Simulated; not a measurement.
Isolated molecules relaxed with PBE0-D4/def2-TZVP; ΔE leaves out vibrations. CCSD(T)/CBS adds triple-zeta CCSD(T) − MP2 to the extrapolated MP2 energy (def2 sets, frozen cores). This one scheme is used for every species. Functionals use def2-TZVPP. One conformer a species, not always the lowest.

`[AlH2][CH]1N[SiH2]1` + H₂S → `SC1N[SiH2]1` + `[AlH3]`  (substitution at a C–Al bond)

```csv
level,ΔE (kcal/mol)
BHLYP-D4,11.1
ωB97M-V,11.5
PBE0,11.5
HF/def2-QZVPP,10.2
```

(1) What does CCSD(T)/CBS give? (Estimate.)

Largest T1 diagnostic among the species: 0.013.

Answers

(1) The calculation gave: +12.3 kcal/mol. The listed levels differ from it by -1.2, -0.8, -0.8, -2.1 kcal/mol.

Leaving LDA and LC-ωPBE aside and taking each functional with its dispersion term where it has one, the values, not all of them listed here, spread over 1.9 kcal/mol, from revPBE-D4 to r2SCAN-D4. At CCSD(T), def2-SVP lies −1.1 kcal/mol from the extrapolated value and def2-TZVPP +0.2 kcal/mol. In def2-TZVPP, CCSD(T) changes the Hartree–Fock value by +2.4 kcal/mol (the triples alone add +0.2 kcal/mol) and MP2 changes it by +1.9 kcal/mol.

CCSD(T)/CBS has its own doubt, a few kJ/mol and more with outer-core shells, so smaller differences from it don't rank the levels.

Wall times of runs on species here (3 to 10 atoms): revPBE-D4/def2-TZVPP single point (4 runs), 0.15 to 3.1 s each; PBE0-D4/def2-TZVP vibrational analysis (4 runs), 2.9 s to 2.9 min each. They ran on 2 threads of Arm Neoverse V1 or Arm Neoverse V2 (where recorded). Some hosts were shared, and the program was a development build.
